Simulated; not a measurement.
Reactions of C₂H₇BFN, SMILES `CCB(N)F`.

Computed with an electronic-structure code on PBE0-D4/def2-TZVP structures; ΔE is electronic, products minus reactants. CCSD(T)/CBS adds triple-zeta CCSD(T) − MP2 to the extrapolated MP2 energy (def2 sets, frozen cores). This one scheme is used for every species. For Mg outer-core shells are correlated without core-valence functions, which leaves a few kJ/mol of doubt a bond. One conformer a species, not always the lowest.

(1) Order these by ΔE at CCSD(T)/CBS, lowest first. (Estimate.)
A. `CCB(N)F` + `CCCCO` → `CCCCOC` + `CB(N)F`
B. `CCB(N)F` → `CN(C)BF`
C. `CCB(N)F` + HCl → `CCB(N)Cl` + H–F
D. `CCB(N)F` + `[CH3][Mg][NH2]` → `CCB(C)N` + `[NH2][Mg][F]`
E. `CCB(N)F` + H–F → `CCB(F)F` + NH₃

Largest T1 diagnostic: 0.012, for `CN(C)BF`.

Answers

(1) D (-13.1 kcal/mol), E (-8.0 kcal/mol), A (+6.6 kcal/mol), C (+9.6 kcal/mol), B (+21.7 kcal/mol).

Wall times of runs on species here: PBE0-D4/def2-TZVP vibrational analysis (12 runs), 1.2 s to 3.7 min each. They ran on 2 to 4 threads of various AMD EPYC, Arm Neoverse and Intel Xeon processors (where recorded). Some shared hosts; development build.
